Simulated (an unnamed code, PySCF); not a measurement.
Compounds of Si with 4 ligands, in which CH3 is traded for H. Quantity: C-Si bond dissociation enthalpy, 298 K, in kcal/mol. Each molecule is optimised on its own at B3LYP-D3(BJ)/def2-TZVP (unnamed code). Frequencies are from the unnamed code or PySCF. Correlated levels leave the core frozen unless marked. Open shells are spin-unrestricted. Spin-orbit coupling is left out. Non-relativistic. CBS(X,Y): correlation extrapolated as X^-3; Hartree-Fock from the larger set. The bracket is a focal-point correction in the basis named. Rows marked 298 K are enthalpies with B3LYP-D3(BJ) harmonic zero-point and thermal terms. The first level has limits of its own.

| n(H) | species (SMILES) | RI-MP2/CBS(cc-pV(T+d)Z,cc-pV(Q+d)Z)+[CCSD(T)-MP2]/cc-pV(T+d)Z (unnamed code) | PBE/def2-TZVPD (unnamed code) | PBE0-D4/def2-TZVPD (unnamed code + dftd4) |
|---|---|---|---|---|
| 0 | C[Si](C)(C)C, to [CH3] (CH3) + C[Si](C)C | 93.2 | 86.7 | 89.0 |
| 1 | C[SiH](C)C, to C[SiH]C + [CH3] (CH3) | ? | ? | ? |
| 2 | C[SiH2]C, to C[SiH2] + [CH3] (CH3) | 90.6 | 85.6 | 86.9 |
| 3 | C[SiH3], to [CH3] (CH3) + [SiH3] (SiH3) | 89.1 | 85.0 | 85.7 |

Fit a straight line through the known rows at each level by least squares, predict the withheld row (n(H) = 1), and compare with the run.


- The known rows have mean n(H) = 1.66667 and Σ(n(H) - mean)² = 4.6667.
- RI-MP2/CBS(cc-pV(T+d)Z,cc-pV(Q+d)Z)+[CCSD(T)-MP2]/cc-pV(T+d)Z: mean 90.967, Σ(n(H) - mean)(y - mean) = -6.333, slope -1.357 kcal/mol a step; the line gives 90.967 + (-1.357)×(1 - 1.66667) = 91.9; the run gives 92.0, +0.1 from the line, whose largest residual on the known rows is 0.1.
- PBE/def2-TZVPD: mean 85.767, Σ(n(H) - mean)(y - mean) = -2.633, slope -0.564 kcal/mol a step; the line gives 85.767 + (-0.564)×(1 - 1.66667) = 86.1; the run gives 86.3, +0.2 from the line, whose largest residual on the known rows is 0.0.
- PBE0-D4/def2-TZVPD: mean 87.200, Σ(n(H) - mean)(y - mean) = -5.100, slope -1.093 kcal/mol a step; the line gives 87.200 + (-1.093)×(1 - 1.66667) = 87.9; the run gives 88.1, +0.2 from the line, whose largest residual on the known rows is 0.1.
- PBE minus the first level along the series: -6.5, -5.7, -5.0, -4.1 kcal/mol.
